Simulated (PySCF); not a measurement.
Isomers of C7H4ClN, mass 137.003 u with the commonest isotopes. The calculation used PBE0-D3(BJ)/def2-SVP geometry optimisation, gas phase (PySCF 2.14.0). One conformer each, none proved a minimum here; rigid rotors.

Task: Order these by rotational constant B, largest first.
A. 4-chlorobenzonitrile, `N#Cc1ccc(Cl)cc1`
B. `N#CC1=CC=CC=C1Cl` (2-chlorobenzonitrile)
C. `N#Cc1cccc(Cl)c1` (3-chlorobenzonitrile)

Result: B (1386 MHz), C (886.6 MHz), A (692.8 MHz).

Task: Order these by rotational constant C, smallest first.
A. `N#Cc1cccc(Cl)c1` (3-chlorobenzonitrile)
B. 2-chlorobenzonitrile (`N#Cc1ccccc1Cl`)
C. 4-chlorobenzonitrile, `N#Cc1ccc(Cl)cc1`

Result: C (617.1 MHz), A (672.0 MHz), B (814.7 MHz).

Task: Order these by dipole moment, largest first.
A. `N#Cc1ccc(Cl)cc1` (4-chlorobenzonitrile)
B. `N#CC1=CC=CC=C1Cl` (2-chlorobenzonitrile)
C. 3-chlorobenzonitrile (`N#Cc1cccc(Cl)c1`)

Result: B (4.99 D), C (3.84 D), A (3.09 D).

```csv
SMILES,point group,Ia (u·Å²),Ib (u·Å²),Ic (u·Å²),κ,μa (D),μb (D),μc (D)
N#Cc1cccc(Cl)c1,Cs,182.07,570.03,752.10,-0.80,2.58,2.85,0.00
N#Cc1ccccc1Cl,Cs,255.70,364.64,620.34,-0.02,4.75,1.52,0.00
N#Cc1ccc(Cl)cc1,C2v,89.53,729.46,818.99,-0.97,3.09,0.01,0.00
```

Timing: 3 timed runs behind this (PBE0-D3(BJ)/def2-SVP geometry optimisation; inputs of 13 atoms) took 30 to 74 s of wall time each, on one thread (processor not recorded).
